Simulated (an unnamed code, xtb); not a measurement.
Relaxing a trial structure of CClGeN

The starting geometry of this gas-phase singlet has its atoms placed at random.

```xyz
4

C    -0.7696    0.3777   -0.1314
Cl    1.4775    1.0343   -0.2920
Ge    1.2531   -1.2878    0.3624
N    -1.3907   -0.3461    0.9123
```

Q: Guess where an optimisation with r2SCAN-D4/def2-SVP ends from this start.

A: It ends as `N#[C][Ge][Cl]`. Distances that change by over a tenth: C1–N4 (1.41 → 1.17 Å). Contacts that close: C1–Ge3 (2.67 → 1.99 Å).

The energy falls by 5.12 eV over 17 steps:

```
step  E − E(last) (eV)
   1             5.121
   3             1.274
   5             0.752
   6             0.732
   8             0.720
  10             0.541
  12             0.192
  13             0.068
  15             0.002
  17             0.000
```

Final geometry (Å):

```json
{"atom": "C", "x (Å)": "-0.7155", "y (Å)": "-0.2537", "z (Å)": "0.4391"}
{"atom": "Cl", "x (Å)": "2.0617", "y (Å)": "0.9712", "z (Å)": "-0.1537"}
{"atom": "Ge", "x (Å)": "1.0066", "y (Å)": "-0.9384", "z (Å)": "-0.2787"}
{"atom": "N", "x (Å)": "-1.7827", "y (Å)": "-0.0009", "z (Å)": "0.8446"}
```

From the same start GFN2-xTB ends elsewhere, differing in C1–Ge3 (3.05 against 1.99 Å here), Ge3–N4 (1.88 against 3.15 Å here).

From so rough a start the end depends on the optimiser's path, so another program may land elsewhere. The end wasn't checked by frequencies. Run with the unnamed code, 24 s on 1 thread of Intel(R) Xeon(R) 6975P-C (Granite Rapids), with other jobs on the host.
